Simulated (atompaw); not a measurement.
**PBEsol PAW (atompaw) dataset for Th, scalar-relativistic all-electron reference.**

The input file (atompaw 4.2.0.5):

```
Th 90
GGA-PBESOL scalarrelativistic loggrid 2001 logderivrange -2 5 176
7 7 6 5 0 0
7 0 1.5
7 1 0
6 2 2.5
5 3 0
0 0 0
c
c
c
c
c
c
v
c
c
c
c
c
v
c
c
c
v
c
v
3
3.00 3.00 2.80 1.80
y
0.9
n
y
0.45
n
y
0.2
n
y
0.1
n
bloechl besselshape
4 0 vpsmatchnc
PWSCFOUT
UPFDX 0.0125d0 UPFXMIN -7.d0 UPFZMESH 90.d0
END
```

Command:

```bash
atompaw < Th.input > Th.log
```

Output (summary file):

```
[... start of the log left out ...]
 Exchange-correlation type: GGA, Perdew-Burke-Ernzerhof modified (PBEsol)

 Radial integration grid is logarithmic
 r0 =   7.6967525E-05 h =   6.9270773E-03   n =      2001 rmax =   8.0000000E+01

 Scalar relativistic calculation

 SCatom converged in   6 iterations
   nz     =  90.00
   delta  =       2.530751134202E-15

 Valence Electron Orbital energies:
  n  l      occupancy      energy
   7  0      1.5000000E+00 -3.1237528E-01
   7  1      0.0000000E+00 -8.3673686E-02
   6  2      2.5000000E+00 -2.0639744E-01
   5  3      0.0000000E+00 -2.4524914E-01

 Total energy
   Total                    :   -52882.05144050737727
   Valence                  :     -896.13931388071649

 PAW parameters:
       lmax =            3
         rc =    3.0207180299907508
        irc =         1528
   rc_shape =    3.0207180299907508
    rc_vloc =    2.8185482881719413
    rc_core =    1.8091801375932079

iter nodes cp cpmin cpmax 999 0 -9.9669209E+01 -1.0000000E+02 -1.0741634E+01
iter nodes del 999 0 -19.254141803847514
bsolv iter cp 1000 -99.651115459070752
iter nodes cp cpmin cpmax 1000 0 -9.9651115E+01 -1.0000000E+02 -1.0741634E+01
iter nodes del 1000 0 -19.268924501137008
terminating projector 1000
```

The run stopped because the iteration for the Blöchl projector did not settle.

The run took about 13 s on one core of a shared server CPU.
